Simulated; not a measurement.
Se, 34 electrons, occupied as [Ar] 3d10 4s1.5 4p4 5p0.5 (fractional occupations, a model configuration). Method: scalar-relativistic Kohn-Sham, SCAN, spin-polarised, spherical densities, finite nucleus; open shells are filled with parallel spins first; meta-GGA in the generalised Kohn-Sham scheme; Fermi nuclear charge, rms radius 4.14 fm; computed with a radial shooting solver on a logarithmic mesh with Libxc functionals.

Normalised radial functions P(r) = r R(r), r in bohr:

```
   r/bohr * 3d up (the largest magnitude, 1.25, reaches the edge; | marks zero)
 0.003332 *
 0.004625 *
  0.00637 *
 0.008842 *
  0.01227 *
  0.01704 *
  0.02347 *
  0.03257 |*
  0.04522 | *
  0.06277 |  *
  0.08714 |      *
     0.12 |             *
   0.1666 |                       *
   0.2313 |                                    *
    0.321 |                                                *
   0.4421 |                                                      *
   0.6137 |                                                 *
    0.852 |                                    *
    1.183 |                    *
    1.629 |        *
    2.261 |  *
    3.139 *
    4.357 *
        6 *
    8.329 *
    11.56 *
    16.05 *
     22.1 *
    30.69 *
     42.6 *
```

3d up: eigenvalue -58.519 eV, 0 radial nodes, <r> = 0.631 bohr, 90 % of the charge inside 1.05 bohr.

Time and hardware: the run behind this took 0.33 s of wall time on one thread (processor not recorded).
